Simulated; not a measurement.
Program: an electronic-structure code. Geometries: PBE0-D4/def2-TZVP. ΔE: electronic, gas phase. CCSD(T)/CBS adds triple-zeta CCSD(T) − MP2 to the extrapolated MP2 energy (def2 sets, frozen cores). Functionals use def2-TZVPP. B3LYP here is the variant with VWN-RPA as its local correlation; programs differ in this. For Ge outer-core shells are correlated without core-valence functions, which leaves a few kJ/mol of doubt a bond. Scalar relativity is left out up to krypton. Each species was taken in one conformer, which may not be the lowest.

`[SiH3][SiH]1BO1` + `O[CH2][GeH2][SiH3]` → `OC[SiH]1BO1` + `[SiH3][GeH2][SiH3]`  (redistribution)

`[SiH3][SiH]1BO1`:

```xyz
9

Si    0.300    0.765    1.428
Si   -0.416   -0.725   -0.216
B     0.235   -0.783   -2.008
O    -0.745    0.087   -1.752
H     0.790   -0.018    2.594
H     1.411    1.591    0.889
H    -0.804    1.653    1.880
H    -1.598   -1.529    0.193
H     0.825   -1.041   -3.008
```

`O[CH2][GeH2][SiH3]`:

Cartesian coordinates in Å:
```
O 0.167 2.579 0.557
C 0.655 1.302 0.196
Ge -0.871 0.052 0.136
Si -0.112 -2.126 -0.460
H 0.905 3.193 0.588
H 1.386 0.921 0.921
H 1.136 1.309 -0.790
H -1.894 0.558 -0.897
H -1.546 0.017 1.519
H -1.250 -3.082 -0.511
H 0.878 -2.621 0.535
H 0.545 -2.100 -1.796
```

`OC[SiH]1BO1`:

Z-matrix (Å, degrees):
```
C
Si 1 1.884
O 1 1.420 2 111.5
H 1 1.094 2 109.9 3 117.9
H 1 1.099 2 110.2 3 -124.9
O 2 1.761 1 108.6 3 67.0
B 2 1.904 1 124.2 3 111.8
H 2 1.484 1 110.8 3 -53.8
H 3 0.961 1 108.5 2 -60.0
H 7 1.190 2 165.9 1 99.4
```

`[SiH3][GeH2][SiH3]`:

Cartesian coordinates in Å:
```
Si -0.816 -0.941 1.558
Ge -0.695 -0.129 -0.674
Si 1.343 1.039 -1.047
H -0.723 0.197 2.512
H 0.316 -1.871 1.816
H -2.094 -1.663 1.796
H -0.802 -1.309 -1.659
H -1.885 0.811 -0.946
H 1.422 1.543 -2.443
H 2.494 0.130 -0.799
H 1.439 2.192 -0.113
```

```csv
level,ΔE (kJ/mol),difference from CCSD(T)/CBS
PBE-D4,-33.2,-1.2
r2SCAN-D4,-35.4,-3.4
PBE0-D4,-33.4,-1.4
B3LYP-D4,-34.4,-2.4
ωB97X-V,-32.2,-0.2
ωB97M-V,-37.3,-5.3
B2PLYP,-32.7,-0.7
PBE,-32.2,-0.2
r2SCAN,-35.2,-3.2
PBE0,-32.5,-0.5
B3LYP,-32.9,-0.9
HF/def2-TZVPP,-30.9,1.1
MP2/def2-TZVPP,-32.5,-0.5
SCS-MP2/def2-TZVPP,-30.9,1.1
CCSD/def2-TZVPP,-30.3,1.7
CCSD(T)/def2-TZVPP,-30.2,1.8
HF/def2-QZVPP,-31.0,1.0
MP2/def2-QZVPP,-33.6,-1.6
SCS-MP2/def2-QZVPP,-31.6,0.4
HF/CBS(def2),-31.0,1.0
MP2/CBS(def2),-34.3,-2.3
CCSD/CBS(def2),-32.1,-0.1
CCSD(T)/CBS,-32.0,0
```

Largest T1 diagnostic among the species: 0.017.

CCSD(T)/CBS has its own doubt, a few kJ/mol and more with outer-core shells, so smaller differences from it don't rank the levels.

Wall times of runs on species here (9 to 12 atoms): PBE-D4/def2-TZVPP single point (4 runs), 2.3 to 3 s each; B3LYP-D4/def2-TZVPP single point (4 runs), 3.9 to 6 s each; wB97X-V/def2-TZVPP single point (4 runs), 7 to 10 s each; wB97M-V/def2-TZVPP single point (4 runs), 10 to 15 s each; PBE0-D4/def2-TZVP relaxation (4 runs), 19 to 48 s each; PBE0-D4/def2-TZVP vibrational analysis (2 runs), 1.8 to 2.2 min each. They ran on 2 to 4 threads of Arm Neoverse V1 or Arm Neoverse V2 (where recorded). Some hosts were shared, and the program was a development build.
